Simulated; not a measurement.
The numbers below are computed, except where a source is named.
Question: Th I, 90 electrons, occupied as [Hg] 6p(1/2: 2, 3/2: 4) 6d2 7s2 (the NIST ground configuration). Code: a radial shooting solver on a logarithmic mesh with Libxc functionals. Model: Dirac Kohn-Sham, PBE, spin-unpolarised, spherical densities, finite nucleus; open shells fill j = l - 1/2 first; Fermi nuclear charge, rms radius 5.7848 fm. Some entries of the table are withheld. Estimate them.

| orbital | occ. | eigenvalue (hartree) | <r> (bohr) | <r^2> (bohr^2) |
|---|---|---|---|---|
| 1s1/2 | 2 | -4030.074 | 0.01411 | 0.0002787 |
| 2s1/2 | 2 | -746.5561 | 0.05847 | 0.004121 |
| 2p1/2 | 2 | -720.0232 | 0.04746 | 0.002849 |
| 2p3/2 | 4 | -593.8794 | 0.05741 | 0.004017 |
| 3s1/2 | 2 | -187.0657 | 0.1521 | 0.02664 |
| 3p1/2 | 2 | -174.8625 | (1) | (2) |
| 3p3/2 | 4 | -145.9726 | (3) | (4) |
| 3d3/2 | 4 | -126.2426 | 0.1390 | 0.02268 |
| 3d5/2 | 6 | -120.3129 | 0.1443 | 0.02432 |
| 4s1/2 | 2 | -47.01007 | 0.3316 | (5) |
| 4p1/2 | 2 | -41.52166 | (6) | 0.1243 |
| 4p3/2 | 4 | -34.07651 | (7) | 0.1525 |
| 4d3/2 | 4 | -25.22274 | 0.3643 | 0.1530 |
| 4d5/2 | 6 | -23.84528 | 0.3752 | 0.1621 |
| 4f5/2 | 6 | -12.23371 | (8) | 0.1589 |
| 4f7/2 | 8 | -11.88256 | (9) | 0.1635 |
| 5s1/2 | 2 | -10.33558 | 0.6984 | 0.5453 |
| 5p1/2 | 2 | -8.24233 | 0.7288 | 0.5965 |
| 5p3/2 | 4 | -6.53736 | 0.8077 | 0.7322 |
| 5d3/2 | 4 | -3.46195 | 0.9136 | 0.9481 |
| 5d5/2 | 6 | -3.21086 | 0.9419 | 1.008 |
| 6s1/2 | 2 | -1.66467 | 1.539 | 2.646 |
| 6p1/2 | 2 | -1.06196 | 1.722 | 3.329 |
| 6p3/2 | 4 | -0.77534 | 1.949 | 4.273 |
| 7s1/2 | 2 | -0.15899 | (10) | 18.91 |
| 6d3/2 | 2 | -0.11992 | 3.080 | 11.21 |
| 6d5/2 | 0 | -0.10117 | 3.261 | 12.62 |

Answer: 
(1) 3p1/2 <r> (bohr): 0.1430
(2) 3p1/2 <r^2> (bohr^2): 0.02397
(3) 3p3/2 <r> (bohr): 0.1610
(4) 3p3/2 <r^2> (bohr^2): 0.03013
(5) 4s1/2 <r^2> (bohr^2): 0.1243
(6) 4p1/2 <r> (bohr): 0.3303
(7) 4p3/2 <r> (bohr): 0.3663
(8) 4f5/2 <r> (bohr): 0.3676
(9) 4f7/2 <r> (bohr): 0.3731
(10) 7s1/2 <r> (bohr): 4.093

Cost: the calculation behind this needed 0.25 s (wall time) on one thread (processor not recorded).
